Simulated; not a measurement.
Reaction (ligand exchange at the Si–O bond): `N[Si](O)([SiH3])Cl` + CH₃OH → `CO[Si](N)([SiH3])Cl` + H₂O

Gas-phase electronic energies from the program, PBE0-D4/def2-TZVP geometries. CCSD(T)/CBS is the MP2 limit (def2-TZVPP, def2-QZVPP) plus CCSD(T) − MP2 in def2-TZVPP, frozen cores. This one scheme is used for every species. One conformer a species, not always the lowest.

`N[Si](O)([SiH3])Cl`:

Cartesian coordinates in Å:
```
N -0.826 -1.406 0.880
Si -0.223 -0.467 -0.397
O -1.431 0.075 -1.371
Si 1.074 1.293 0.430
Cl 0.981 -1.700 -1.543
H -1.264 -0.969 1.674
H -1.177 -2.337 0.720
H -1.185 0.452 -2.218
H 0.310 2.046 1.464
H 2.331 0.785 1.037
H 1.411 2.228 -0.677
```

CH₃OH:

```xyz
6

C     0.249   -0.154    0.203
O    -0.320    0.834   -0.626
H     1.251    0.186    0.464
H     0.340   -1.123   -0.304
H    -0.316   -0.296    1.133
H    -1.204    0.554   -0.871
```

`CO[Si](N)([SiH3])Cl`:

Z-matrix (Å, degrees):
```
C
O 1 1.414
H 1 1.094 2 110.5
H 1 1.094 2 111.3 3 -121.1
H 1 1.091 2 108.0 3 119.1
Si 2 1.630 1 124.8 3 75.9
Si 6 2.332 2 104.8 1 -178.6
N 6 1.705 2 111.6 1 53.6
Cl 6 2.072 2 110.7 1 -60.9
H 7 1.486 6 111.3 2 54.1
H 7 1.489 6 109.8 2 -66.7
H 7 1.488 6 109.2 2 174.6
H 8 1.006 6 121.1 2 -137.1
H 8 1.007 6 121.9 2 68.1
```

H₂O:

Cartesian coordinates in Å:
```
O -0.327 0.175 -0.119
H 0.088 0.239 0.744
H 0.239 -0.413 -0.624
```

```json
{"species": "`N[Si](O)([SiH3])Cl`", "SCS-MP2/def2-TZVPP energy (Eh)": "-1171.29618"}
{"species": "CH₃OH", "SCS-MP2/def2-TZVPP energy (Eh)": "-115.52242"}
{"species": "`CO[Si](N)([SiH3])Cl`", "SCS-MP2/def2-TZVPP energy (Eh)": "-1210.50144"}
{"species": "H₂O", "SCS-MP2/def2-TZVPP energy (Eh)": "-76.32077"}
```

Work out ΔE.

ΔE = (-1210.50144) + (-76.32077) − (-1171.29618) − (-115.52242) = -0.00361 Eh = -2.3 kcal/mol. CCSD(T)/CBS gives -2.7 kcal/mol.

Largest T1 diagnostic among the species: 0.012.

The D4 term adds −1.8 kcal/mol with B3LYP and −1.1 kcal/mol with PBE0; it sums over pairs of atoms, weighted by their polarisabilities, and B3LYP, whose exchange is more repulsive, gets the larger term. In def2-TZVPP, CCSD(T) changes the Hartree–Fock value by −1.8 kcal/mol (the triples alone add −0.3 kcal/mol) and MP2 changes it by −2.2 kcal/mol.

B3LYP here is the variant with VWN-RPA as its local correlation; programs differ in this.

Wall times of runs on species here (3 to 14 atoms): PBE0-D4/def2-TZVPP single point (4 runs), 0.2 to 4.9 s each on 2 to 4 threads, plus one NVIDIA H100 GPU for one of the runs; PBE0-D4/def2-TZVP relaxation (4 runs), 0.8 to 64 s each on 2 to 4 threads, plus one NVIDIA H100 GPU for one of the runs; MP2/def2-QZVPP single point (2 runs), 3.6 to 34 s each on 2 to 4 threads, plus one NVIDIA H100 GPU for one of the runs; CCSD(T)/def2-QZVPP single point (2 runs), 1.4 to 87 s each on 2 threads. They ran on AMD EPYC 7R13 or Arm Neoverse V1 (where recorded). Some hosts and some GPUs were shared with other jobs. The program was a development build.
